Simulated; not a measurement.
Input file for Ga2(mu-H)2(F)4 (F₄Ga₂H₂), SMILES [F][GaH][F].[F][GaH][F] (of the two monomers; the molecule is their bridged dimer), neutral, multiplicity 1, ωB97X-V/def2-SVPD. The structure is a stationary point at PBE0-D3(BJ)/def2-SVP. The isomer is the one that the SMILES or the coordinates give; other isomers of the formula were not compared.

Input:
```yaml
crystal:
  periodic: [false, false, false]
  atoms:
    - {symbol: Ga, position_ang: [-0.42059993, 1.42449959, 0.00000000]}
    - {symbol: Ga, position_ang: [0.42059993, -1.42449959, -0.00000000]}
    - {symbol: H, position_ang: [-1.88965702, 1.87143981, -0.00000000]}
    - {symbol: F, position_ang: [1.02480931, 2.39717838, -0.00000001]}
    - {symbol: F, position_ang: [0.00000001, 0.00000001, 1.22552086]}
    - {symbol: H, position_ang: [1.88965702, -1.87143981, 0.00000000]}
    - {symbol: F, position_ang: [-0.00000001, -0.00000001, -1.22552086]}
    - {symbol: F, position_ang: [-1.02480931, -2.39717838, 0.00000001]}
basis:
  gaussian:
    orbitals: def2-SVPD
hamiltonian:
  xc: {name: wB97X-V}
```

Program output:

```
WARN dft: RAYON_NUM_THREADS=1 ignored (pool sized by the plan → 1); use --threads N
Functional definition: wB97X-V
integrals: 0.23 GiB planned
1758 factors; their error is unknown
integrals: 0.26 GiB planned
559 factors; integrals over basis functions are off by at most 1.5e-5 eV
mean field: 2.01 GiB planned
mean field evaluation 1: about -115620.4310 eV, gradient 6.7e1 eV
mean field evaluation 2: about -115617.9269 eV, gradient 8.5e1 eV
mean field evaluation 4: about -115627.6585 eV, gradient 2.8e0 eV
mean field evaluation 8: about -115627.6667 eV, gradient 8.8e-2 eV
mean field evaluation 16: about -115627.9661 eV, gradient 4.6e-5 eV
mean field -115627.96614859 eV, -4249.2493805103 hartree, gradient 2.5e-5 eV, S^2 0.000000; 0 other end points of the search recorded, 0 dependent functions left out
reference -115627.96614608 eV, -4249.2493804179 hartree; 50, 50 occupied and 134, 134 virtual orbitals, 1758 factors
Total energy: -115627.96614608 eV, -4249.2493804179 hartree
```

The calculation finished and met its thresholds.
